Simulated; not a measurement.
Reactions of C7H15NO (`CN(C)C(=O)C(C)(C)C`).

Isolated molecules relaxed with PBE0-D4/def2-TZVP; ΔE leaves out vibrations. CCSD(T)/CBS adds triple-zeta CCSD(T) − MP2 to the extrapolated MP2 energy (def2 sets, frozen cores). This one scheme is used for every species. Functionals use def2-TZVPP. def2 core potentials past Kr. For Ge, In outer-core shells are correlated without core-valence functions, which leaves a few kJ/mol of doubt a bond. Scalar relativity is left out up to krypton. Each species was taken in one conformer, which may not be the lowest.

```json
{"reaction": "`CN(C)C(=O)C(C)(C)C` + `[NH2][InH2]` → `CC(C)(C)[NH][InH2]` + `CN(C)C=O`", "ωB97X-V (kcal/mol)": "2.6", "ωB97M-V (kcal/mol)": "3.0", "revPBE-D4 (kcal/mol)": "1.0", "PBE0-D4 (kcal/mol)": "2.0"}
{"reaction": "`CN(C)C(=O)C(C)(C)C` + ethane → `CCC(=O)N(C)C` + `CC(C)C`", "ωB97X-V (kcal/mol)": "-4.1", "ωB97M-V (kcal/mol)": "-3.7", "revPBE-D4 (kcal/mol)": "-3.6", "PBE0-D4 (kcal/mol)": "-4.4"}
{"reaction": "`CN(C)C(=O)C(C)(C)C` + `[OH][Ge][Cl]` → `CC(C)(C)[O][Ge][Cl]` + `CN(C)C=O`", "ωB97X-V (kcal/mol)": "3.1", "ωB97M-V (kcal/mol)": "3.9", "revPBE-D4 (kcal/mol)": "2.8", "PBE0-D4 (kcal/mol)": "3.2"}
{"reaction": "`CN(C)C(=O)C(C)(C)C` + NH₃ → `CC(C)(C)C(N)=O` + dimethylamine", "ωB97X-V (kcal/mol)": "-1.3", "ωB97M-V (kcal/mol)": "-0.9", "revPBE-D4 (kcal/mol)": "0.4", "PBE0-D4 (kcal/mol)": "-0.7"}
```

Problem. Give the CCSD(T)/CBS values in the same order. (An estimate is asked.)

Solution. Computed: 1.8, -3.4, 3.9, 0.4 kcal/mol.

Largest T1 diagnostic: 0.016, for `[NH2][InH2]`.

Wall-clock times of runs on species here (4 to 24 atoms): revPBE-D4/def2-TZVPP single point (12 runs), 0.56 to 11 s each on 2 to 5 threads, plus one NVIDIA H100 GPU for 5 of the runs; PBE0-D4/def2-TZVP vibrational analysis (8 runs), 7.5 s to 2.3 min each on 2 to 4 threads, plus one NVIDIA H100 GPU for one of the runs. They ran on various AMD EPYC, Arm Neoverse and Intel Xeon processors (where recorded). Some hosts and some GPUs were shared with other jobs. The program was a development build.
